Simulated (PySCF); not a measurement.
Ranking problems on computed properties.

Species are written as SMILES; each is one conformer at its optimised geometry, gas phase (atoms past krypton carry core potentials, spin–orbit coupling is left out). Electronic properties by PySCF.

Dipoles, sizes and rotational constants follow the conformer. The torsions of the flexible species, by atom-mapped SMILES:
- `[CH2:1]=[CH:2][C:3]1([C:4](=[O:5])[F:6])[CH2:7][CH2:8][CH2:9]1`: C1–C2–C3–C4 107°, C2–C3–C4–O5 118°

**Question.** Rank by static isotropic polarisability, highest first (CAM-B3LYP/def2-SVPD at PBE0-D3(BJ)/def2-SVP geometries).
A. `C[CH2][Al]([C]#N)[CH2]C`
B. `[O+]#[C-]->[Pd](<-[PH3])(<-[C-]#[O+])<-[C-]#[O+]`
C. `[GeH2]([CH3])[CH3]`
D. `[AlH2][C]1=CC=CC=C1`
E. `C=[CH][Sn]([CH]=C)([CH]=C)[CH2]C`
F. `C=CC1(C(=O)F)CCC1`

**Answer.** E (136.3 au), B (108.3 au), D (97.4 au), A (87.8 au), F (82.3 au), C (58.3 au).

**Question.** Rank by lowest triplet excitation (Tamm–Dancoff), highest first (TDA CAM-B3LYP/def2-SVPD at PBE0-D3(BJ)/def2-SVP geometries).
A. AlEt2(CN) (`C[CH2][Al]([C]#N)[CH2]C`)
B. SnEt(vinyl)3 (`C=[CH][Sn]([CH]=C)([CH]=C)[CH2]C`)
C. GeMe2H2 (`[H][Ge]([H])([CH3])[CH3]`)
D. AlH2Ph (`[H][Al]([H])[c]1ccccc1`)
E. Pd(PH3)(CO)3, `[O+]#[C-]->[Pd](<-[PH3])(<-[C-]#[O+])<-[C-]#[O+]`

**Answer.** C (7.77 eV), A (4.62 eV), B (4.24 eV), E (4.03 eV), D (3.87 eV).

**Question.** Rank by lowest singlet excitation, highest first (TDDFT CAM-B3LYP/def2-SVPD at PBE0-D3(BJ)/def2-SVP geometries).
A. `C=[CH][Sn]([CH]=C)([CH]=C)[CH2]C`
B. `C[CH2][Al]([C]#N)[CH2]C`
C. `C=CC1(C(=O)F)CCC1`
D. `[H][Al]([H])[c]1ccccc1`
E. `[H][Ge]([H])([CH3])[CH3]`
F. `[O+]#[C-]->[Pd](<-[PH3])(<-[C-]#[O+])<-[C-]#[O+]`

**Answer.** E (8.01 eV), A (5.95 eV), C (5.81 eV), D (5.02 eV), B (4.87 eV), F (4.67 eV).

**Question.** Rank by HOMO–LUMO gap, lowest first (CAM-B3LYP/def2-SVPD at PBE0-D3(BJ)/def2-SVP geometries).
A. `C[CH2][Al]([C]#N)[CH2]C`
B. `C=CC1(C(=O)F)CCC1`
C. `[O+]#[C-]->[Pd](<-[PH3])(<-[C-]#[O+])<-[C-]#[O+]`
D. `C=[CH][Sn]([CH]=C)([CH]=C)[CH2]C`
E. `[H][Ge]([H])([CH3])[CH3]`

**Answer.** C (7.91 eV), A (8.32 eV), D (9.14 eV), B (9.51 eV), E (11.06 eV).

**Question.** By how much do the two ends of that ranking differ?

**Answer.** By 3.15 eV, between `[H][Ge]([H])([CH3])[CH3]` and `[O+]#[C-]->[Pd](<-[PH3])(<-[C-]#[O+])<-[C-]#[O+]`.

**Question.** Rank by HOMO energy, lowest first (CAM-B3LYP/def2-SVPD at PBE0-D3(BJ)/def2-SVP geometries).
A. `[O+]#[C-]->[Pd](<-[PH3])(<-[C-]#[O+])<-[C-]#[O+]`
B. `C=[CH][Sn]([CH]=C)([CH]=C)[CH2]C`
C. `[H][Ge]([H])([CH3])[CH3]`
D. `[H][Al]([H])[c]1ccccc1`
E. `C[CH2][Al]([C]#N)[CH2]C`
F. `C=CC1(C(=O)F)CCC1`

**Answer.** C (-9.92 eV), F (-9.21 eV), E (-9.08 eV), D (-8.60 eV), B (-8.45 eV), A (-8.06 eV).

**Question.** Give the two extremes of that set in hartree.

**Answer.** `[H][Ge]([H])([CH3])[CH3]`: -0.364 Eh; `[O+]#[C-]->[Pd](<-[PH3])(<-[C-]#[O+])<-[C-]#[O+]`: -0.296 Eh.

Run times: 6 timed runs behind this (TDDFT CAM-B3LYP/def2-SVPD; inputs of 11 to 23 atoms) took 23 s to 10 min of wall time each (median 2.3 min), on one thread of various Arm Neoverse and Intel Xeon processors. The hosts were shared, so the times are rough.
